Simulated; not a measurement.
Reaction (hydrogenolysis of the Si–N bond): `CN[SiH](N)O` + H₂ → `CN[SiH2]O` + NH₃

Gas-phase electronic energies from the program, PBE0-D4/def2-TZVP geometries. CBS: MP2 limit from def2 TZ/QZ plus the TZ coupled-cluster correction, frozen cores. This one scheme is used for every species. DFT in def2-TZVPP. Each species was taken in one conformer, which may not be the lowest.

`CN[SiH](N)O`:

Z-matrix (Å, degrees):
```
C
N 1 1.443
H 1 1.095 2 111.6
H 1 1.097 2 113.0 3 -121.7
H 1 1.092 2 109.3 3 118.5
Si 2 1.698 1 126.7 3 -135.9
H 2 1.007 1 114.7 3 58.4
O 6 1.651 2 101.7 1 170.0
N 6 1.704 2 108.3 1 44.1
H 6 1.493 2 118.3 1 -72.7
H 8 0.957 6 116.0 2 157.1
H 9 1.007 6 122.5 2 54.3
H 9 1.006 6 121.3 2 -149.3
```

H₂:

```xyz
2

H     0.249    0.277   -0.004
H    -0.249   -0.277    0.004
```

`CN[SiH2]O`:

```xyz
11

C     0.151    1.284   -0.897
N     0.757    0.300   -0.028
Si    0.049   -1.178    0.442
O    -1.011   -1.160    1.709
H    -0.337    2.103   -0.354
H    -0.610    0.800   -1.516
H     0.887    1.722   -1.578
H     1.527    0.659    0.514
H     1.133   -2.065    0.915
H    -0.664   -1.676   -0.766
H    -1.881   -0.789    1.558
```

NH₃:

Z-matrix (Å, degrees):
```
N
H 1 1.013
H 1 1.013 2 107.1
H 1 1.013 2 107.1 3 -114.5
```

Question: Is it downhill or uphill in electronic energy at CCSD(T)/CBS, and by how much? (Estimate.)

Answer: the program gave: Uphill: ΔE = +0.54 eV.

Question: What do these levels give: PBE-D4, ωB97X-V, PBE, CCSD(T)/def2-TZVPP, HF/def2-QZVPP, CCSD/CBS(def2)? (An estimate is asked.)

Answer: The calculation gave: PBE-D4 0.50, ωB97X-V 0.52, PBE 0.44, CCSD(T)/def2-TZVPP 0.52, HF/def2-QZVPP 0.41, CCSD/CBS(def2) 0.52 eV.

Largest T1 diagnostic among the species: 0.011.

The D4 term adds +0.10 eV with B3LYP and +0.05 eV with PBE0; it sums over pairs of atoms, weighted by their polarisabilities, and B3LYP, whose exchange is more repulsive, gets the larger term. In def2-TZVPP, CCSD(T) changes the Hartree–Fock value by +0.11 eV (the triples alone add +0.03 eV) and MP2 changes it by +0.18 eV.

B3LYP here is the variant with VWN-RPA as its local correlation; programs differ in this.

Wall-clock times of runs on species here (2 to 13 atoms): PBE0-D4/def2-TZVPP single point (4 runs), 0.05 to 3.3 s each on 2 to 4 threads; PBE-D4/def2-TZVPP single point (4 runs), 0.1 to 2.9 s each on 2 to 4 threads; wB97X-V/def2-TZVPP single point (4 runs), 0.15 to 9 s each on 2 to 4 threads; PBE0-D4/def2-TZVP vibrational analysis (3 runs), 0.15 s to 2.4 min each on 2 threads; MP2/def2-QZVPP single point (2 runs), 23 to 30 s each on 2 to 4 threads; CCSD(T)/def2-TZVPP single point (4 runs), 0.1 s to 5.7 min each on 2 to 4 threads. They ran on various AMD EPYC and Arm Neoverse processors (where recorded). Some hosts were shared, and the program was a development build.
